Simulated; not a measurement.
Reactions of AlH8NSi2 (`[AlH2][NH][SiH2][SiH3]`).

Computed with an electronic-structure code on PBE0-D4/def2-TZVP structures; ΔE is electronic, products minus reactants. CCSD(T)/CBS adds triple-zeta CCSD(T) − MP2 to the extrapolated MP2 energy (def2 sets, frozen cores). This one scheme is used for every species, atoms too. No spin–orbit coupling; open shells (•) take unrestricted orbitals. Spin–orbit coupling would lower the free atoms: a little for Al, Si. def2 core potentials past Kr. Bonds to Br, I are less sure, by a few kJ/mol each and by 10 to 20 or more in all where they break to atoms, as the def2 sets lack core-valence functions. Scalar relativity is left out up to krypton. One conformer a species, not always the lowest. Close contacts that the SMILES don't draw, and that count in the energies: Br···B 2.46 Å in `CBC(Cl)Br`.

Problem. Order these by ΔE at CCSD(T)/CBS, lowest first. (Estimate.)
A. `[AlH2][NH][SiH2][SiH3]` + `O=CCS` → `O=C[SiH2][SiH3]` + `[AlH2][NH]CS`
B. `[AlH2][NH][SiH2][SiH3]` → `N[SiH]([AlH2])[SiH3]`
C. `[AlH2][NH][SiH2][SiH3]` → Al• + 8 H• + N• + 2 Si•
D. `[AlH2][NH][SiH2][SiH3]` + HI → `[SiH3]I` + `[AlH2][NH][SiH3]`
E. `[AlH2][NH][SiH2][SiH3]` + `CBC(Cl)Br` → `[AlH2][NH][SiH2]Br` + `CBC([SiH3])Cl`
F. `[AlH2][NH][SiH2][SiH3]` + `CC(F)[SiH2]N` → `N[SiH2]C(F)[SiH3]` + `C[SiH2][NH][AlH2]`
G. `[AlH2][NH][SiH2][SiH3]` + `CCCCCO` → `C[SiH]([SiH3])[NH][AlH2]` + `CCCCO`

Solution. E (-164.9 kJ/mol), D (-88.3 kJ/mol), G (-47.1 kJ/mol), F (-26.1 kJ/mol), B (+115.5 kJ/mol), A (+129.2 kJ/mol), C (+3585.3 kJ/mol).

Largest T1 diagnostic: 0.018, for Al•.

Wall times of runs on species here (2 to 18 atoms): PBE0-D4/def2-TZVP relaxation (17 runs), 2 to 75 s each on 2 to 4 threads, plus one NVIDIA H100 GPU for 2 of the runs; PBE0-D4/def2-TZVP vibrational analysis (8 runs), 3.6 s to 3.7 min each on 2 to 4 threads. They ran on various AMD EPYC, Arm Neoverse and Intel Xeon processors (where recorded). Some hosts and some GPUs were shared with other jobs. The program was a development build.
